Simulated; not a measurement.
Question: Isoelectronic series with 70 electrons, each ion in its NIST ground configuration. Method: Dirac Kohn-Sham, LDA (Slater exchange, Perdew-Wang correlation), spin-unpolarised, spherical densities, point nucleus; open shells are shared between the two j in proportion to 2j + 1; computed with a radial shooting solver on a logarithmic mesh with Libxc functionals. Total energies (hartree) and mean radii <r> (bohr):

ion    configuration  E (hartree)   5d5/2   5d3/2   5p3/2
Es29+  [Xe] 4f14 5d2  -33642.1868  0.6605  0.6448  0.6200
Db35+  [Xe] 4f14 5d2  -39208.9173  0.5864  0.5711  0.5558
Hs38+  [Xe] 4f14 5d2  -42245.5104  0.5556  0.5404  0.5285

Estimate the row of No32+ ([Xe] 4f14 5d2).

Answer: E (hartree) -36345.8514; 5d5/2 0.6211; 5d3/2 0.6056; 5p3/2 0.5862.

Run times: 4 timed runs behind this needed 0.15 to 0.16 s of wall time each, on one thread (processor not recorded).
